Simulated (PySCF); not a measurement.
## How methods differ on the excitation energy of Cm

Cm [Rn] 5f7 6d1 7s2 (9D) → Cm [Rn] 5f7 6d2 7s1 (11F), as a difference of total energies. Calculation: PySCF 2.14, in cc-pVDZ-X2C (9s8p6d4f1g, 100 functions); the spin-free X2C one-electron Hamiltonian (Gaussian nucleus). Correlated levels: valence: [Xe] 4f14 5d10 frozen. The calculations carry no spin-orbit coupling.

```csv
method,excitation energy (eV)
UHF,0.530
MP2 (valence),1.189
SCS-MP2 (valence),1.483
CCSD (valence),1.248
CCSD(T) (valence),1.356
```

Question: How much does correlation contribute at CCSD(T) (valence)?

Answer: 1.356 − (0.530) = 0.826 eV, measured against UHF.

A first-order spin-orbit estimate (lowest level to lowest level, LS coupling) adds -0.092 eV.
